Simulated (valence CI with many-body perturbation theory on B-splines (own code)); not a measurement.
## Forbidden lines of Cn6+

Computed by configuration interaction combined with many-body perturbation theory (CI+MBPT): six valence electrons over a frozen Dirac-Fock core [Rn] 5f14, a basis of 7 s, 7 p, 8 d, 6 f, 4 g, 1 h functions for each j, with the one-electron correlation potential Σ1, the two-electron term Σ2, the three-electron term Σ3, Breit, model QED; selected CI, second order for the rest, scaled by the run's own slope (own B-spline code, finite nucleus).

No measured levels were compared; by estimate terms of the open shell hold to 2 to 4 % of their energy, and close levels can change places; different configurations can be misplaced against each other by 1,000 to 8,000 cm⁻¹. Among the levels kept, up to 1100 cm⁻¹ of a level comes from second order outside the variational space, and about a tenth of that is noise between levels of different J, which matters for small intervals. Only levels of the ground parity were solved; by the run's estimate the other parity begins above the list, which can be wrong where configurations are misplaced. The start configuration was taken from a lighter ion of the sequence.

Lines 1 to 50 of 116 in falling wavelength, among levels below 9.579 eV, chosen from the decays that carry over 1 % of a level's rate. Wavelengths and rates use the calculated energies, so an error of 2000 cm⁻¹ moves a line at 53990 Å by 110 % and its rate by three times that or more. Electric multipoles are in the length gauge, E1 and E2 with the static RPA response of the core. S is in atomic units (e²a₀⁴ for E2 and M2, e²a₀⁶ for E3), for M1 in squared Bohr magnetons. Weak lines are less certain than strong ones. Lines between different terms over intervals too small for the method are left out, as are lines whose strength nearly cancels. Where a level lies close to another of its J and parity, the split of strength between their lines is uncertain. Intervals below about 2000 cm⁻¹, as at the head of this list, are uncertain by tens of per cent. The highest levels of a list are the least certain.

Levels are named by their leading jj configuration (3d3/2^4 stands for four electrons in 3d with j = 3/2), which in mixed levels can hold well under half, so a name can repeat and another be missing. Letters in brackets count levels of one name in rising energy.

```csv
λ vac (Å),Upper,Lower,Type,A (s⁻¹),S (a.u.)
53990,(6d3/2^3 6d5/2^3) J=6,(6d3/2^3 6d5/2^3) J=5,M1,3.92e-02,2.97e+00
17740,(6d3/2^4 6d5/2^2) J=2,(6d3/2^4 6d5/2^2) J=4,E2,2.40e-04,1.88e+00
14530,(6d3/2^4 6d5/2 7s) J=3,(6d3/2^3 6d5/2^3) J=3 [b],M1,7.53e+00,5.99e+00
13180,(6d3/2^3 6d5/2^3) J=5,(6d3/2^3 6d5/2^3) J=4 [a],M1,3.95e+00,3.69e+00
12540,(6d3/2^3 6d5/2^3) J=2 [b],(6d3/2^3 6d5/2^3) J=3 [b],M1,4.13e+00,1.51e+00
11900,(6d3/2^3 6d5/2^3) J=3 [c],(6d3/2^4 6d5/2 7s) J=3,M1,4.56e+00,1.99e+00
9035,(6d3/2^4 6d5/2^2) J=0,(6d3/2^4 6d5/2^2) J=2,E2,2.70e-02,1.45e+00
8866,(6d3/2^3 6d5/2^3) J=1 [a],(6d3/2^4 6d5/2^2) J=0,M1,2.36e+01,1.83e+00
8157,(6d3/2^3 6d5/2^3) J=2 [a],(6d3/2^3 6d5/2^3) J=1 [a],M1,8.92e+00,8.97e-01
7710,(6d3/2^3 6d5/2^3) J=3 [c],(6d3/2^3 6d5/2^3) J=2 [a],M1,6.91e+00,8.22e-01
7360,(6d3/2^3 6d5/2^3) J=3 [b],(6d3/2^3 6d5/2^3) J=3 [a],M1,6.24e+00,6.46e-01
7148,(6d3/2^3 6d5/2^3) J=4 [b],(6d3/2^3 6d5/2^3) J=3 [b],M1,6.96e+00,8.48e-01
7042,(6d3/2^2 6d5/2^4) J=2 [b],(6d3/2^4 6d5/2 7s) J=2,M1,1.41e+01,9.10e-01
6624,(6d3/2^2 6d5/2^4) J=1,(6d3/2^2 6d5/2^4) J=0,M1,8.51e+00,2.75e-01
6355,(6d3/2^3 6d5/2^3) J=4 [b],(6d3/2^3 6d5/2^3) J=5,M1,7.40e+00,6.33e-01
6167,(6d3/2^4 6d5/2 7s) J=3,(6d3/2^3 6d5/2^3) J=4 [a],M1,8.38e+00,5.10e-01
6150,(6d3/2^2 6d5/2^4) J=5,(6d3/2^3 6d5/2^3) J=4 [b],M1,3.80e+01,3.60e+00
5834,(6d3/2^4 6d5/2 7s) J=2,(6d3/2^4 6d5/2 7s) J=3,M1,3.38e+01,1.25e+00
5739,(6d3/2^2 6d5/2^4) J=3 [b],(6d3/2^3 6d5/2^3) J=4 [b],M1,5.28e+01,2.59e+00
5581,(6d3/2^3 6d5/2^3) J=2 [b],(6d3/2^3 6d5/2^3) J=1 [a],M1,1.38e+01,4.46e-01
5347,(6d3/2^3 6d5/2^3) J=3 [a],(6d3/2^4 6d5/2^2) J=2,M1,8.72e+01,3.46e+00
5236,(6d3/2^2 6d5/2^4) J=3 [a],(6d3/2^3 6d5/2^3) J=2 [b],M1,2.39e+01,8.89e-01
4993,(6d3/2^3 6d5/2^3) J=0,(6d3/2^3 6d5/2^3) J=1 [a],M1,3.24e+01,1.50e-01
4896,(6d3/2^3 6d5/2^3) J=1 [b],(6d3/2^3 6d5/2^3) J=1 [a],M1,3.74e+01,4.88e-01
4885,(6d3/2^4 6d5/2 7s) J=3,(6d3/2^3 6d5/2^3) J=3 [a],M1,1.30e+00,3.93e-02
4735,(6d3/2^2 6d5/2^4) J=4 [b],(6d3/2^3 6d5/2^3) J=3 [c],M1,2.43e+01,8.60e-01
4638,(6d3/2^3 6d5/2^3) J=2 [b],(6d3/2^3 6d5/2^3) J=3 [a],M1,5.55e+01,1.03e+00
4607,(6d3/2^4 6d5/2 7s) J=2,(6d3/2^3 6d5/2^3) J=2 [a],M1,6.03e+00,1.09e-01
4475,(6d3/2^3 6d5/2^3) J=1 [a],(6d3/2^4 6d5/2^2) J=2,M1,4.12e+02,4.11e+00
4418,(6d3/2^3 6d5/2^2 7s) J=3,(6d3/2^3 6d5/2^3) J=2 [b],M1,1.15e+01,2.57e-01
4288,(6d3/2^3 6d5/2^3) J=4 [b],(6d3/2^3 6d5/2^3) J=4 [a],M1,1.71e+01,4.51e-01
4266,(6d3/2^2 6d5/2^4) J=3 [b],(6d3/2^3 6d5/2^3) J=2 [b],M1,1.17e+01,2.36e-01
4214,(6d3/2^3 6d5/2^2 7s) J=3,(6d3/2^4 6d5/2 7s) J=3,M1,2.56e+02,4.98e+00
4108,(6d3/2^3 6d5/2^3) J=3 [a],(6d3/2^4 6d5/2^2) J=4,M1,3.02e+02,5.43e+00
4076,(6d3/2^2 6d5/2^4) J=3 [b],(6d3/2^4 6d5/2 7s) J=3,M1,1.99e+01,3.50e-01
4071,(6d3/2^2 6d5/2^4) J=1,(6d3/2^3 6d5/2^3) J=1 [b],M1,1.34e+02,1.00e+00
4039,(6d3/2^2 6d5/2^4) J=3 [a],(6d3/2^3 6d5/2^3) J=2 [a],M1,7.59e+01,1.30e+00
4006,(6d3/2^2 6d5/2^4) J=1,(6d3/2^3 6d5/2^3) J=0,M1,1.41e+02,1.01e+00
3782,(6d3/2^2 6d5/2^4) J=4 [a],(6d3/2^3 6d5/2^3) J=3 [b],M1,3.06e+01,5.52e-01
3694,(6d3/2^2 6d5/2^4) J=1,(6d3/2^3 6d5/2^3) J=2 [b],M1,1.03e+02,5.79e-01
3694,(6d3/2^2 6d5/2^4) J=3 [a],(6d3/2^3 6d5/2^3) J=3 [b],M1,4.37e+01,5.72e-01
3605,(6d3/2^2 6d5/2^4) J=2 [b],(6d3/2^3 6d5/2^3) J=1 [b],M1,1.50e+01,1.30e-01
3547,(6d3/2^2 6d5/2^4) J=4 [a],(6d3/2^3 6d5/2^3) J=5,M1,1.39e+02,2.07e+00
3534,(6d3/2^3 6d5/2^2 7s) J=3,(6d3/2^3 6d5/2^3) J=2 [a],M1,1.41e+01,1.62e-01
3497,(6d3/2^3 6d5/2^3) J=4 [a],(6d3/2^4 6d5/2^2) J=4,M1,4.93e+02,7.03e+00
3484,(6d3/2^2 6d5/2^4) J=2 [a],(6d3/2^3 6d5/2^3) J=1 [a],M1,1.98e+02,1.55e+00
3463,(6d3/2^3 6d5/2^3) J=3 [c],(6d3/2^3 6d5/2^3) J=3 [a],M1,9.18e+00,9.89e-02
3436,(6d3/2^2 6d5/2^4) J=3 [b],(6d3/2^3 6d5/2^3) J=2 [a],M1,1.54e+02,1.62e+00
3387,(6d3/2^2 6d5/2^4) J=4 [b],(6d3/2^4 6d5/2 7s) J=3,M1,3.61e+01,4.68e-01
3345,(6d3/2^2 6d5/2^4) J=0,(6d3/2^3 6d5/2^3) J=1 [a],M1,1.37e+03,1.90e+00
```

The run behind this needed 37 min on one thread of Intel Xeon at 2.3 GHz. The host was shared, so the time is rough.
